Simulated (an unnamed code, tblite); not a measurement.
Removing an electron: Al(NMe3)2H3 (C6H21AlN2). Charge 0, multiplicity 1. Geometry: PBE-D4/def2-SVP. The unnamed code, gas phase; energy differences of separate SCF runs; the oxidised species was run as a doublet alone.

```tsv
atom	x (Å)	y (Å)	z (Å)
Al1	0.000	0.000	0.000
N2	0.593	-1.816	-1.139
C3	1.511	-1.402	-2.211
C4	1.258	-2.740	-0.209
C5	-0.624	-2.421	-1.697
H6	1.844	-2.272	-2.825
H7	2.396	-0.911	-1.763
H8	1.000	-0.668	-2.864
H9	2.141	-2.240	0.234
H10	0.560	-2.999	0.610
H11	1.585	-3.675	-0.723
H12	-1.317	-2.676	-0.871
H13	-1.127	-1.688	-2.356
H14	-0.394	-3.343	-2.281
N15	-0.593	1.816	1.139
C16	0.052	2.978	0.511
C17	-2.057	1.934	1.078
C18	-0.139	1.652	2.528
H19	-0.206	3.926	1.041
H20	-0.274	3.050	-0.545
H21	1.150	2.839	0.526
H22	-2.374	2.004	0.019
H23	-2.515	1.026	1.517
H24	-2.420	2.833	1.630
H25	-0.601	0.742	2.958
H26	0.960	1.521	2.539
H27	-0.411	2.534	3.155
H28	-0.655	0.637	-1.357
H29	1.571	0.285	0.362
H30	-0.914	-0.923	0.995
```

The xTB rows come from tblite. HOMO above LUMO, or a gap near zero within one spin, warns that the state may not be the lowest or that an electron is smeared out.

```csv
level,−HOMO (eV),vertical IE (eV),−LUMO (eV),HOMO–LUMO gap (eV)
GFN1-xTB,10.67,13.04,4.00,6.67
GFN2-xTB,9.54,12.13,2.75,6.80
```

**Question.** Estimate the rows for PBE-D4/def2-TZVP, PBE0-D4/def2-TZVP.

**Answer.** 
```json
{"level": "PBE-D4/def2-TZVP", "−HOMO (eV)": "5.61", "vertical IE (eV)": "7.98", "−LUMO (eV)": "-0.32", "HOMO–LUMO gap (eV)": "5.94", "remarks": "gap within one spin near zero (+1 doublet)"}
{"level": "PBE0-D4/def2-TZVP", "−HOMO (eV)": "6.85", "vertical IE (eV)": "8.43", "−LUMO (eV)": "-1.11", "HOMO–LUMO gap (eV)": "7.95", "remarks": "–"}
```

  Raw xTB energy differences between charge states are shifted by several eV; the methods need an empirical correction for them.

Wall times with 30 atoms in the input: PBE-D4/def2-TZVP single point in the unnamed code (2 runs), 8.5 to 18 s each on 4 threads; PBE0-D4/def2-TZVP single point in the unnamed code (2 runs), 23 to 64 s each on 4 threads. They ran on Arm Neoverse V2. Each time covers all that its run computed. The hosts were shared with other jobs. The unnamed code was a development build.
